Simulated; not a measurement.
Results of a calculation; reference values are marked as such.
Nb, 41 electrons, occupied as [Kr] 4d4 5s1. Code: a radial shooting solver on a logarithmic mesh with Libxc functionals. Model: scalar-relativistic Kohn-Sham, r2SCAN, spin-polarised, spherical densities, finite nucleus; open shells are filled with parallel spins first (spin-orbit coupling, left out, can overturn this in heavy ions); meta-GGA in the generalised Kohn-Sham scheme; Fermi nuclear charge, rms radius 4.324 fm.

Unscreened Slater integrals over Kohn-Sham orbitals (eV). They are taken over the spin-up orbitals. Empty in this configuration: 5p.

\begin{tabular}{lr}
integral & value \\ \hline
F0(4d,4d) & 11.569 \\
F2(4d,4d) & 5.5255 \\
F4(4d,4d) & 3.5198 \\
F0(4d,5s) & 8.1130 \\
G2(4d,5s) & 2.1138 \\
F0(4d,4p) & 14.035 \\
F2(4d,4p) & 6.3470 \\
G1(4d,4p) & 7.6358 \\
G3(4d,4p) & 4.5888 \\
F0(4d,4s) & 14.482 \\
G2(4d,4s) & 5.2168 \\
F0(4d,5p) & 6.3204 \\
F2(4d,5p) & 1.9441 \\
G1(4d,5p) & 1.2512 \\
G3(4d,5p) & 0.89332 \\
F0(5s,5s) & 6.8896 \\
F0(5s,4p) & 8.7469 \\
G1(5s,4p) & 0.57336 \\
F0(5s,4s) & 8.8399 \\
G0(5s,4s) & 0.35654 \\
F0(5s,5p) & 5.7372 \\
G1(5s,5p) & 3.4630 \\
F0(4p,4p) & 18.646 \\
F2(4p,4p) & 9.7854 \\
F0(4p,4s) & 19.685 \\
G1(4p,4s) & 13.305 \\
F0(4p,5p) & 6.6213 \\
F2(4p,5p) & 1.1670 \\
G0(4p,5p) & 0.23040 \\
G2(4p,5p) & 0.28781 \\
F0(4s,4s) & 20.938 \\
F0(4s,5p) & 6.6699 \\
G1(4s,5p) & 0.32987 \\
F0(5p,5p) & 5.0374 \\
F2(5p,5p) & 2.6154 \\
\end{tabular}

Derived for the open shells (J is the average intra-shell exchange parameter used in DFT+U). 4d: Racah B = F2/49 - 5 F4/441 = 0.07286 eV, C = 35 F4/441 = 0.2793 eV, C/B = 3.83, F4/F2 = 0.637, J = (F2 + F4)/14 = 0.6461 eV.

Time and hardware: the run behind this needed 0.2 s of wall time on one thread (processor not recorded).
